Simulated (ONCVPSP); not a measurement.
## Building the ONCV potential for Po (PBE, scalar-relativistic).

Input for ONCVPSP 4.0.1:

```
# ATOM AND REFERENCE CONFIGURATION
# atsym  z   nc   nv     iexc    psfile
  Po 84.00   12    3        4      upf
#
#   n    l    f
    1    0    2.00
    2    0    2.00
    2    1    6.00
    3    0    2.00
    3    1    6.00
    3    2   10.00
    4    0    2.00
    4    1    6.00
    4    2   10.00
    4    3   14.00
    5    0    2.00
    5    1    6.00
    5    2   10.00
    6    0    2.00
    6    1    4.00
#
# PSEUDOPOTENTIAL AND OPTIMIZATION
# lmax
    2
#
#   l,   rc,      ep,       ncon, nbas, qcut
    0    1.75    0.00    4    8    3.00
    1    1.45    0.00    4    7    4.70
    2    1.45    0.00    4    9   13.00
#
# LOCAL POTENTIAL
# lloc, lpopt,  rc(5),   dvloc0
    1    5    1.45    0.00
#
# VANDERBILT-KLEINMAN-BYLANDER PROJECTORs
# l, nproj, debl
    0    3    3.00
    1    0    1.80
    2    2    3.50
#
# MODEL CORE CHARGE
# icmod, fcfact, rcfact
    0    0.00    0.00
#
# LOG DERIVATIVE ANALYSIS
# epsh1, epsh2, depsh
   -3.00    5.00    0.02
#
# OUTPUT GRID
# rlmax, drl
    6.00    0.01
#
# TEST CONFIGURATIONS
# ncnf
    4
# nvcnf
#   n    l    f
    3
    5    2   10.00
    6    0    2.00
    6    1    3.00
#
    3
    5    2   10.00
    6    0    2.00
    6    1    2.00
#
    3
    5    2   10.00
    6    0    2.00
    6    1    1.00
#
    3
    5    2   10.00
    6    0    2.00
    6    1    3.50
#
```

Command:

```bash
oncvpsp.x < Po.dat > Po.out
```

Resulting log (shortened: citation, most of the input echo, consistency checks and plot data are left out):

```
[... start of the log left out ...]
 for l=   0

    Fraction of norm inside rc  0.095252
    Optimizing pswf for qcut=   2.99 a_B^-1,  ecut=   4.47 Ha
    Residual kinetic energy error=  1.71D-01 Ha

    Energy error per electron        Cutoff
         Ha          eV             Ha
         0.01000     0.27211       12.98
         0.00100     0.02721       47.95
         0.00010     0.00272       77.46
         0.00001     0.00027      101.04

Calculating optimized projector #   3

 for l=   0

    Fraction of norm inside rc  0.069487
    Optimizing pswf for qcut=   2.99 a_B^-1,  ecut=   4.47 Ha
    Residual kinetic energy error=  4.56D-01 Ha

    Energy error per electron        Cutoff
         Ha          eV             Ha
         0.01000     0.27211       32.40
         0.00100     0.02721       86.99
         0.00010     0.00272      100.98
         0.00001     0.00027      112.26

Calculating optimized projector #   1

 for l=   1

    Fraction of norm inside rc  0.055403
    Optimizing pswf for qcut=   4.69 a_B^-1,  ecut=  11.01 Ha

optimize: ERROR ps0norm > uunorm, code will stop
```

The run stopped because the continuity conditions at rc already need more norm inside rc than the all-electron wave has, so norm conservation cannot be met.

The run took about 0.87 s on one core of a shared server CPU.
